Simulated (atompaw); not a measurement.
Cutoff test, Te (Z = 52), PAW (atompaw)

- Element: Te
- Generator: atompaw 4.2.0.5
- Type: PAW
- Functional: PBEsol
- Relativity: scalar-relativistic
- Frozen core: [Ar] 3d10 4s2
- Valence charge: 22
- Reference configuration: 4p6 4d10 5s2 5p4
- Partial waves: 5s (bound): rc 1.55 bohr; 5s channel at -0.65 Ry: rc 1.55 bohr; 4p (bound): rc 1.20 bohr; 5p (bound): rc 1.55 bohr; 4d (bound): rc 1.55 bohr; 4d channel at -1.55 Ry: rc 1.30 bohr
- Local potential: bessel scheme, radius 1.25 bohr
- Core correction: smooth core density matched at 1.25 bohr
- Augmentation charge: besselshape compensation charge, radius 1.35 bohr; PAW radius 1.55 bohr; waves and projectors: custom polynom2 7 10 vanderbiltortho

The pseudo-atom Hamiltonian at the reference potential is diagonalised in spherical Bessel functions j_l(qr) that vanish at 20 bohr, with q² up to the cutoff. All-electron valence levels (Ry): 5s -1.1137, 4p -8.3960, 5p -0.4386, 4d -3.0567.

Q: How do the lowest levels (Ry) of each channel move with the cutoff, and are there ghosts?

A:

```json
{"cutoff (Ry)": "8", "s #1": "-4.5841", "s #2": "-0.6928", "s #3": "-0.0075", "p #1": "-1.9503", "p #2": "-0.1147", "p #3": "0.0481", "d #1": "-1.5174", "f #1": "0.1131", "f #2": "0.2379", "Σ f·Δε (mRy)": "56192.6"}
{"cutoff (Ry)": "25", "s #1": "-13.6168", "s #2": "-1.1135", "s #3": "-0.0316", "p #1": "-8.3358", "p #2": "-0.4382", "p #3": "0.0274", "d #1": "-3.0418", "f #1": "0.1131", "f #2": "0.2379", "Σ f·Δε (mRy)": "500.0"}
{"cutoff (Ry)": "50", "s #1": "-13.7475", "s #2": "-1.1136", "s #3": "-0.0316", "p #1": "-8.3727", "p #2": "-0.4384", "p #3": "0.0274", "d #1": "-3.0511", "f #1": "0.1131", "f #2": "0.2379", "Σ f·Δε (mRy)": "185.1"}
{"cutoff (Ry)": "100", "s #1": "-13.7493", "s #2": "-1.1136", "s #3": "-0.0316", "p #1": "-8.3810", "p #2": "-0.4385", "p #3": "0.0274", "d #1": "-3.0528", "f #1": "0.1131", "f #2": "0.2379", "Σ f·Δε (mRy)": "117.6"}
{"cutoff (Ry)": "180", "s #1": "-13.7495", "s #2": "-1.1137", "s #3": "-0.0316", "p #1": "-8.3841", "p #2": "-0.4386", "p #3": "0.0274", "d #1": "-3.0550", "f #1": "0.1131", "f #2": "0.2379", "Σ f·Δε (mRy)": "76.8"}
{"cutoff (Ry)": "400", "s #1": "-13.7495", "s #2": "-1.1137", "s #3": "-0.0316", "p #1": "-8.3944", "p #2": "-0.4386", "p #3": "0.0274", "d #1": "-3.0564", "f #1": "0.1131", "f #2": "0.2379", "Σ f·Δε (mRy)": "0.0"}
```

Result: ghost state, extra bound levels that the all-electron valence spectrum of the same l lacks: s at -187.1 eV (a true bound ghost makes a file unfit for plane-wave use); 10 mRy is reached at over 300 Ry and 1 mRy at over 300 Ry.

Run time: the atompaw run behind this took 2.8 s of wall time on one thread (processor not recorded).
